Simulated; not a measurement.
Input (RI-MP2/def2-TZVPPD): A basis named .json is the Basis Set Exchange file of that set.

Input:
```yaml
crystal:
  periodic: [false, false, false]
  atoms:
    - {symbol: Br, position_ang: [-0.00000000, -0.00000000, -0.03957855]}
    - {symbol: H, position_ang: [0.00000000, 0.00000000, 1.38524928]}
basis:
  gaussian:
    orbitals: def2-TZVPPD.json
    fitting: {mean_field: def2-universal-jkfit, correlation: def2-TZVPPD-RIFIT.json}
total_charge: 1
magnetization: {spin_polarized: true, initial_magnetization: 1}
correlation: {method: mp2, electrons: outside_noble_gas}
```

Output:

```
WARN dft: RAYON_NUM_THREADS=1 ignored (pool sized by the plan → 1); use --threads N
Functional definition: HF
integrals: 0.01 GiB planned
284 factors; integrals over basis functions are off by at most 1.1e0 eV
214 factors; integrals over basis functions are off by at most 1.2e2 eV
mean field: 0.12 GiB planned
mean field evaluation 1: about -70003.7996 eV, gradient 9.8e0 eV
mean field evaluation 2: about -70004.2159 eV, gradient 4.5e0 eV
mean field evaluation 4: about -70004.2781 eV, gradient 2.7e-1 eV
mean field evaluation 8: about -70004.2766 eV, gradient 5.0e-1 eV
mean field -70004.27892173 eV, -2572.6097997691 hartree, gradient 8.2e-7 eV, S^2 0.760198; 2 other end points of the search recorded, 0 dependent functions left out
14 core orbitals not correlated
reference -70004.27892173 eV, -2572.6097997691 hartree; 4, 3 occupied and 56, 57 virtual orbitals, 214 factors
second order -3.77548750 eV of doubles, -0.00000000 eV of singles
Total energy: -70008.05440923 eV, -2572.7485463757 hartree
```
